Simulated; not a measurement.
Reactions of `BB1C=C1`.

Gas-phase electronic energies from the program, PBE0-D4/def2-TZVP geometries. CCSD(T)/CBS is the MP2 limit (def2-TZVPP, def2-QZVPP) plus CCSD(T) − MP2 in def2-TZVPP, frozen cores. This one scheme is used for every species. def2 core potentials past Kr. For As, Br, Ge, I outer-core shells are correlated without core-valence functions, which leaves a few kJ/mol of doubt a bond. Scalar relativity is left out up to krypton. One conformer a species, not always the lowest. Close contacts that the SMILES don't draw, and that count in the energies: I···B 2.50 Å in `BCI`; O···B 1.66 Å in `BC(O)O`; B···O 1.72 Å in `BOC(B)O`.

Task: Order these by ΔE at CCSD(T)/CBS, lowest first. (Estimate.)
A. `BB1C=C1` + `CO[CH2][AlH2]` → `CB1C=C1` + `BO[CH2][AlH2]`
B. `BB1C=C1` + `BrCI` → `BrB1C=C1` + `BCI`
C. `BB1C=C1` + `C[O][GeH2][Cl]` → `ClB1C=C1` + `[BH2][GeH2][O]C`
D. `BB1C=C1` + `N=C(O)Cl` → `BOC(=N)Cl` + `B1C=C1`
E. `BB1C=C1` + `N[SiH]([SiH3])S` → `BN[SiH]([SiH3])S` + `B1C=C1`
F. `BB1C=C1` + `BO[SiH2]F` → `FB1C=C1` + `BO[SiH2]B`
G. `BB1C=C1` + `OC[AsH2]` → `B[AsH]CO` + `B1C=C1`
H. `BB1C=C1` + `BC(O)O` → `BOC(B)O` + `B1C=C1`

Result: A (-2.33 eV), B (-1.68 eV), E (-1.42 eV), H (-1.17 eV), D (-0.97 eV), G (-0.21 eV), C (+0.25 eV), F (+0.88 eV).

Largest T1 diagnostic: 0.014, for `BOC(B)O`.

Wall-clock times of runs on species here (5 to 13 atoms): PBE0-D4/def2-TZVPP single point (22 runs), 0.85 to 6 s each on 2 to 4 threads; CCSD(T)/def2-QZVPP single point, 4.5 min on 2 threads. They ran on various AMD EPYC, Arm Neoverse and Intel Xeon processors (where recorded). Some hosts were shared with other jobs. The program was a development build.
